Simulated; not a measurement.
`CC[SiH2]F` at its PBE0-D4/def2-TZVP geometry, where that method's forces vanish. The species carries charge 0 and has multiplicity 1.

```json
{"atom": "C1", "x (Å)": "0.075", "y (Å)": "-0.154", "z (Å)": "-1.410"}
{"atom": "C2", "x (Å)": "0.479", "y (Å)": "0.518", "z (Å)": "-0.100"}
{"atom": "Si3", "x (Å)": "-0.345", "y (Å)": "-0.203", "z (Å)": "1.403"}
{"atom": "F4", "x (Å)": "-1.938", "y (Å)": "-0.057", "z (Å)": "1.258"}
{"atom": "H5", "x (Å)": "-0.999", "y (Å)": "-0.067", "z (Å)": "-1.586"}
{"atom": "H6", "x (Å)": "0.587", "y (Å)": "0.296", "z (Å)": "-2.264"}
{"atom": "H7", "x (Å)": "0.320", "y (Å)": "-1.220", "z (Å)": "-1.404"}
{"atom": "H8", "x (Å)": "1.562", "y (Å)": "0.441", "z (Å)": "0.057"}
{"atom": "H9", "x (Å)": "0.256", "y (Å)": "1.590", "z (Å)": "-0.131"}
{"atom": "H10", "x (Å)": "-0.052", "y (Å)": "-1.654", "z (Å)": "1.534"}
{"atom": "H11", "x (Å)": "0.055", "y (Å)": "0.511", "z (Å)": "2.643"}
```

(1) For each bond, give half the difference of the two atoms' forces along it (eV/Å; positive pushes the atoms apart) under PBE-D4, r2SCAN-D4, B3LYP-D4, ωB97M-V in def2-TZVPP. (Estimate.)

Results:

(1) The calculation gave: 
```json
{"bond": "C1–C2", "length (Å)": "1.527", "PBE-D4": "0.01", "r2SCAN-D4": "0.16", "B3LYP-D4": "0.23", "ωB97M-V": "0.22"}
{"bond": "C1–H5", "length (Å)": "1.092", "PBE-D4": "0.10", "r2SCAN-D4": "-0.04", "B3LYP-D4": "-0.07", "ωB97M-V": "-0.08"}
{"bond": "C1–H6", "length (Å)": "1.092", "PBE-D4": "0.11", "r2SCAN-D4": "-0.04", "B3LYP-D4": "-0.08", "ωB97M-V": "-0.09"}
{"bond": "C1–H7", "length (Å)": "1.093", "PBE-D4": "0.10", "r2SCAN-D4": "-0.04", "B3LYP-D4": "-0.06", "ωB97M-V": "-0.08"}
{"bond": "C2–Si3", "length (Å)": "1.859", "PBE-D4": "-0.06", "r2SCAN-D4": "-0.03", "B3LYP-D4": "0.05", "ωB97M-V": "-0.02"}
{"bond": "C2–H8", "length (Å)": "1.097", "PBE-D4": "0.10", "r2SCAN-D4": "-0.03", "B3LYP-D4": "-0.08", "ωB97M-V": "-0.08"}
{"bond": "C2–H9", "length (Å)": "1.096", "PBE-D4": "0.11", "r2SCAN-D4": "-0.02", "B3LYP-D4": "-0.09", "ωB97M-V": "-0.09"}
{"bond": "Si3–F4", "length (Å)": "1.606", "PBE-D4": "0.52", "r2SCAN-D4": "0.03", "B3LYP-D4": "0.21", "ωB97M-V": "0.19"}
{"bond": "Si3–H10", "length (Å)": "1.486", "PBE-D4": "0.03", "r2SCAN-D4": "-0.03", "B3LYP-D4": "-0.12", "ωB97M-V": "-0.15"}
{"bond": "Si3–H11", "length (Å)": "1.486", "PBE-D4": "0.01", "r2SCAN-D4": "-0.03", "B3LYP-D4": "-0.13", "ωB97M-V": "-0.16"}
```

B3LYP here is the variant with VWN-RPA as its local correlation; programs differ in this.

Computed with an electronic-structure code.

Wall times of runs on this molecule (11 atoms): PBE-D4/def2-TZVPP single point, 2.8 s on 2 threads; PBE0-D4/def2-TZVPP single point, 3 s on 2 threads; B3LYP-D4/def2-TZVPP single point, 4.9 s on 2 threads; B97M-V/def2-TZVPP single point, 8.5 s on 2 threads; PBE0-D4/def2-TZVP relaxation, 22 s on one NVIDIA H100 GPU, with 2 threads; PBE0-D4/def2-TZVP vibrational analysis, 1.7 min on one NVIDIA H100 GPU, with 2 threads. The processor was AMD EPYC 7R13. The hosts and some GPUs were shared, so the times are rough. The program was a development build.
